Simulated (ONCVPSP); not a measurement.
## PBE ONCV dataset for uranium (U), scalar-relativistic all-electron reference.

ONCVPSP 4.0.1 input, shortened (lines: element, Z, core and valence counts, functional; n l f; lmax; l rc ep ncon nbas qcut; lloc lpopt rc5 dvloc0; l nproj debl; icmod fcfact rcfact), PBE, scalar-relativistic:

```
  U 92.00   13    5        4      upf
    1    0    2.00
    2    0    2.00
    2    1    6.00
    3    0    2.00
    3    1    6.00
    3    2   10.00
    4    0    2.00
    4    1    6.00
    4    2   10.00
    4    3   14.00
    5    0    2.00
    5    1    6.00
    5    2   10.00
    5    3    3.00
    6    0    2.00
    6    1    6.00
    6    2    1.00
    7    0    1.50
    3
    0    2.60    0.00    3    8    4.40
    1    2.10    0.00    4    8    4.60
    2    3.45    0.00    3    7    4.50
    3    1.90    0.00    4    9    8.60
    4    5    1.75    0.00
    0    2    2.10
    1    1    1.20
    2    2    2.80
    3    2    1.80
    0    0.00    0.00
```

All-electron outer shells of the reference configuration (PBE, scalar-relativistic, ld1.x):

```tsv
shell	level (eV)	outermost node (bohr)	outermost maximum (bohr)
5d	-101.87	0.43	0.80
6s	-50.76	0.78	1.35
6p	-26.14	0.89	1.61
7s	-6.68	1.75	3.42
5f	-6.23	0.44	1.05
6d	-4.99	1.07	2.38
```

(1) Estimate the cutoffs (Ha) at which the residual kinetic energy of the hardest occupied pseudo-wave falls to 1 and 0.1 mHa per electron.

(2) Does the potential have ghost states?

(3) Tests: 5f3 6s2 6p6 6d1 7s2; 5f3 6s2 6p6 6d1 7s1; 5f3 6s2 6p6 6d1 7s0; 5f3 6s2 6p6 6d1.5 7s1.5. Which has the largest error in its energy relative to the reference configuration, and how large is it?

Results:

(1) 30 Ha and 39 Ha.

(2) No bound ghost flagged; GHOST(+) flagged for s at 27.8 eV.

(3) 5f3 6s2 6p6 6d1 7s0, with -8.7 meV (all-electron minus pseudo) on +16.03 eV.

Run time: the ONCVPSP run behind this took 7 s (wall time) on one thread (processor not recorded).
